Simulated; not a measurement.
Gas-phase electronic energies from the program, PBE0-D4/def2-TZVP geometries. CCSD(T)/CBS is the MP2 limit (def2-TZVPP, def2-QZVPP) plus CCSD(T) − MP2 in def2-TZVPP, frozen cores. DFT in def2-TZVPP. B3LYP here is the variant with VWN-RPA as its local correlation; programs differ in this. def2 core potentials past Kr. For In outer-core shells are correlated without core-valence functions, which leaves a few kJ/mol of doubt a bond. One conformer a species, not always the lowest.

`C[O][In]([CH3])[SH]` + `CO[SiH](O)S` → `C[O][In]([SH])[SH]` + `CO[SiH](C)O`  (redistribution)

`C[O][In]([CH3])[SH]`:

Cartesian coordinates in Å:
```
C -1.471 0.021 1.468
O -1.445 -0.259 0.098
In 0.207 -0.167 -1.008
C 2.081 0.358 -0.130
S -0.403 -0.721 -3.233
H -0.485 0.256 1.897
H -1.868 -0.838 2.025
H -2.125 0.879 1.673
H 2.894 0.143 -0.821
H 2.222 -0.209 0.790
H 2.081 1.423 0.108
H -1.687 -0.887 -2.869
```

`CO[SiH](O)S`:

Z-matrix (Å, degrees):
```
C
O 1 1.411
H 1 1.091 2 108.1
H 1 1.095 2 111.4 3 119.2
H 1 1.095 2 111.1 3 -119.4
Si 2 1.636 1 124.1 3 178.7
S 6 2.124 2 113.6 1 -59.7
O 6 1.632 2 105.5 1 179.8
H 6 1.482 2 110.4 1 57.2
H 7 1.345 6 93.6 2 -64.3
H 8 0.960 6 115.7 2 -22.2
```

`C[O][In]([SH])[SH]`:

Z-matrix (Å, degrees):
```
C
O 1 1.402
H 1 1.099 2 112.8
H 1 1.099 2 112.9 3 -122.5
H 1 1.095 2 108.4 3 118.7
In 2 1.981 1 121.8 3 61.9
S 6 2.372 2 118.4 1 0.1
S 6 2.360 2 115.1 1 180.0
H 7 1.345 6 92.0 2 -0.1
H 8 1.345 6 91.5 2 0.1
```

`CO[SiH](C)O`:

Cartesian coordinates in Å:
```
C 0.332 2.116 -0.205
O -0.425 0.932 -0.266
Si 0.206 -0.560 -0.015
C -1.170 -1.765 -0.255
O 0.792 -0.745 1.513
H -0.267 2.933 -0.611
H 0.597 2.364 0.829
H 1.254 2.039 -0.795
H 1.347 -0.743 -0.962
H -1.943 -1.606 0.501
H -1.626 -1.643 -1.240
H -0.808 -2.791 -0.162
H 1.711 -0.530 1.668
```

```csv
level,ΔE (kJ/mol)
PBE-D4,-38.3
B3LYP-D4,-41.5
ωB97X-V,-39.7
SCS-MP2/def2-TZVPP,-38.0
```

Q: What does CCSD(T)/CBS give? (An estimate is asked.)

A: Computed: -39.5 kJ/mol. The listed levels differ from it by 1.2, -2.0, -0.2, 1.5 kJ/mol.

Largest T1 diagnostic among the species: 0.015.

In def2-TZVPP, CCSD(T) changes the Hartree–Fock value by +11.1 kJ/mol (the triples alone add +1.0 kJ/mol) and MP2 changes it by +13.4 kJ/mol.

CCSD(T)/CBS has its own doubt, a few kJ/mol and more with outer-core shells, so smaller differences from it don't rank the levels.

Wall-clock times of runs on species here (10 to 13 atoms): PBE-D4/def2-TZVPP single point (4 runs), 2.8 to 15 s each on 2 to 4 threads, plus one NVIDIA H100 GPU for 2 of the runs; B3LYP-D4/def2-TZVPP single point (4 runs), 3 to 12 s each on 2 to 4 threads, plus one NVIDIA H100 GPU for 2 of the runs; PBE0-D4/def2-TZVP relaxation (4 runs), 53 s to 3.5 min each on 2 to 4 threads, plus one NVIDIA H100 GPU for 2 of the runs; PBE0-D4/def2-TZVP vibrational analysis (2 runs), 90 s to 3.9 min each on 2 to 4 threads, plus one NVIDIA H100 GPU for one of the runs. They ran on AMD EPYC 7R13 or Arm Neoverse V1. The hosts and some GPUs were shared, and the program was a development build.
